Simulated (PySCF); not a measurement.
A GIAO shielding run with PySCF (density fitting, non-relativistic, gas phase) on SMILES CC#CC1(S)CC1, C₆H₈S:

```
$ OMP_NUM_THREADS=1 python probes_run.py task.json out

{"job": {"kind": "nmr", "xc": "PBE0", "basis": "pcSseg-1"}, "charge": 0, "multiplicity": 1}
C      3.003659    -0.615795    -0.008787
C      1.607167    -0.254326    -0.086512
C      0.439614     0.020011    -0.144441
C     -0.926847     0.414863    -0.228783
S     -1.172995     2.006722    -1.086181
C     -2.006280    -0.609688    -0.441129
C     -1.886629     0.078269     0.881927
H      3.153554    -1.361155     0.772059
H      3.601483     0.265197     0.223988
H      3.336205    -1.027991    -0.961182
H     -0.490811     2.736087    -0.203880
H     -2.828729    -0.336716    -1.084863
H     -1.705831    -1.644048    -0.518445
H     -2.629782     0.816679     1.143195
H     -1.498192    -0.480119     1.721122
```

Hardware: 1 thread of an Arm Neoverse V2, shared host. The job also computes population analyses, field gradients, ring-centre shieldings.

(1) How large is the calculation?

(2) How long does it take, and how much memory does it need?

Results:

(1) 60 electrons, 166 basis functions and 879 auxiliary functions.

(2) 15 s of wall time, with 14 SCF cycles and 5 response iterations; peak memory 0.74 GiB. Times on a shared host scatter by some tens of per cent.
